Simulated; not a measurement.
The numbers below are computed, except where a source is named.
Cm+, configuration [Xe] 4f14 5d10 5f7.5 6s1.5 6p6 7s2 (fractional occupations, a model configuration).

Level of theory: Dirac Kohn-Sham, PBE, spin-unpolarised, spherical densities, point nucleus; open shells fill j = l - 1/2 first (a radial shooting solver on a logarithmic mesh with Libxc functionals).

Energy parts (Ry):
| part | energy |
|---|---|
| total | -62730.8487 |
| kinetic | 79005.2359 |
| electron-nucleus | -163871.1802 |
| Hartree | 23171.8541 |
| exchange-correlation | -1036.7586 |

Orbitals (lengths in bohr, moments of r in powers of bohr; <r^-3> diverges for s and p1/2):
1s1/2: occ. 2; eigenvalue (Ry) -9455.585; <r^2> 0.0002309; <1/r> 133.4; small-component weight 1.41e-01
2s1/2: occ. 2; eigenvalue (Ry) -1795.483; <r^2> 0.003379; <1/r> 34.02; small-component weight 3.36e-02
2p1/2: occ. 2; eigenvalue (Ry) -1732.917; <r^2> 0.002308; <1/r> 33.86; small-component weight 3.37e-02
2p3/2: occ. 4; eigenvalue (Ry) -1384.188; <r^2> 0.003469; <r^-3> 41290; <1/r> 23.94; small-component weight 2.79e-02
3s1/2: occ. 2; eigenvalue (Ry) -459.9060; <r^2> 0.02191; <1/r> 12.30; small-component weight 1.16e-02
3p1/2: occ. 2; eigenvalue (Ry) -431.6100; <r^2> 0.01961; <1/r> 12.17; small-component weight 1.15e-02
3p3/2: occ. 4; eigenvalue (Ry) -350.3467; <r^2> 0.02568; <r^-3> 10440; <1/r> 9.546; small-component weight 9.84e-03
3d3/2: occ. 4; eigenvalue (Ry) -306.6027; <r^2> 0.01916; <r^-3> 1865; <1/r> 9.450; small-component weight 9.74e-03
3d5/2: occ. 6; eigenvalue (Ry) -290.5467; <r^2> 0.02076; <r^-3> 1399; <1/r> 8.946; small-component weight 9.33e-03
4s1/2: occ. 2; eigenvalue (Ry) -120.6300; <r^2> 0.1007; <1/r> 5.272; small-component weight 4.28e-03
4p1/2: occ. 2; eigenvalue (Ry) -107.7486; <r^2> 0.09996; <1/r> 5.152; small-component weight 4.17e-03
4p3/2: occ. 4; eigenvalue (Ry) -86.10797; <r^2> 0.1265; <r^-3> 2820; <1/r> 4.251; small-component weight 3.52e-03
4d3/2: occ. 4; eigenvalue (Ry) -65.93212; <r^2> 0.1245; <r^-3> 477.4; <1/r> 4.075; small-component weight 3.30e-03
4d5/2: occ. 6; eigenvalue (Ry) -62.01662; <r^2> 0.1327; <r^-3> 347.8; <1/r> 3.898; small-component weight 3.15e-03
4f5/2: occ. 6; eigenvalue (Ry) -35.45160; <r^2> 0.1232; <r^-3> 88.17; <1/r> 3.647; small-component weight 2.81e-03
4f7/2: occ. 8; eigenvalue (Ry) -34.39459; <r^2> 0.1272; <r^-3> 82.04; <1/r> 3.580; small-component weight 2.75e-03
5s1/2: occ. 2; eigenvalue (Ry) -27.85248; <r^2> 0.4213; <1/r> 2.367; small-component weight 1.43e-03
5p1/2: occ. 2; eigenvalue (Ry) -22.70133; <r^2> 0.4536; <1/r> 2.252; small-component weight 1.33e-03
5p3/2: occ. 4; eigenvalue (Ry) -17.32211; <r^2> 0.5745; <r^-3> 697.4; <1/r> 1.913; small-component weight 1.10e-03
5d3/2: occ. 4; eigenvalue (Ry) -9.83428; <r^2> 0.7102; <r^-3> 99.57; <1/r> 1.692; small-component weight 8.90e-04
5d5/2: occ. 6; eigenvalue (Ry) -9.03354; <r^2> 0.7609; <r^-3> 71.32; <1/r> 1.623; small-component weight 8.38e-04
5f5/2: occ. 6; eigenvalue (Ry) -1.07899; <r^2> 1.810; <r^-3> 8.932; <1/r> 1.101; small-component weight 4.16e-04
5f7/2: occ. 1.5; eigenvalue (Ry) -0.97772; <r^2> 1.937; <r^-3> 8.044; <1/r> 1.069; small-component weight 3.96e-04
6s1/2: occ. 1.5; eigenvalue (Ry) -4.64975; <r^2> 2.030; <1/r> 0.9955; small-component weight 3.51e-04
6p1/2: occ. 2; eigenvalue (Ry) -3.13049; <r^2> 2.532; <1/r> 0.8831; small-component weight 2.81e-04
6p3/2: occ. 4; eigenvalue (Ry) -2.25599; <r^2> 3.440; <r^-3> 107.0; <1/r> 0.7386; small-component weight 2.07e-04
7s1/2: occ. 2; eigenvalue (Ry) -0.77223; <r^2> 13.55; <1/r> 0.3613; small-component weight 5.12e-05

The highest occupied level is 7s1/2 at -10.507 eV. Summed over all electrons, <r^2> = 78.56 bohr^2, which gives a Langevin (diamagnetic) susceptibility term of -62.2 x 10^-6 cm^3/mol.

Time and hardware: the calculation behind this took 0.32 s of wall time on one thread (processor not recorded).
